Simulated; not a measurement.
The numbers below are computed, except where a source is named.
Species: Hs5+. Configuration: [Rn] 5f14 6d2 7s1 (not the ground configuration). Level of theory: scalar-relativistic Kohn-Sham, BLYP, spin-unpolarised, spherical densities, point nucleus (a radial shooting solver on a logarithmic mesh with Libxc functionals).

Unscreened Slater integrals over Kohn-Sham orbitals (hartree).

F0(7s,7s): 0.40944
F0(7s,6d): 0.45297
G2(7s,6d): 0.15672
F0(7s,5f): 0.51503
G3(7s,5f): 0.029593
F0(7s,6p): 0.48434
G1(7s,6p): 0.063862
F0(6d,6d): 0.53462
F2(6d,6d): 0.29188
F4(6d,6d): 0.19839
F0(6d,5f): 0.65544
F2(6d,5f): 0.20912
F4(6d,5f): 0.10738
G1(6d,5f): 0.079003
G3(6d,5f): 0.069804
G5(6d,5f): 0.055973
F0(6d,6p): 0.60045
F2(6d,6p): 0.30388
G1(6d,6p): 0.34408
G3(6d,6p): 0.21869
F0(5f,5f): 1.1356
F2(5f,5f): 0.57672
F4(5f,5f): 0.38302
F6(5f,5f): 0.28395
F0(5f,6p): 0.83036
F2(5f,6p): 0.34355
G2(5f,6p): 0.17733
G4(5f,6p): 0.13935
F0(6p,6p): 0.71403
F2(6p,6p): 0.39349

Derived for the open shells (J is the average intra-shell exchange parameter used in DFT+U). 6d: Racah B = F2/49 - 5 F4/441 = 0.003707 hartree, C = 35 F4/441 = 0.01575 hartree, C/B = 4.25, F4/F2 = 0.680, J = (F2 + F4)/14 = 0.03502 hartree.

Timing: the calculation behind this took 0.24 s (wall time) on one thread (processor not recorded).
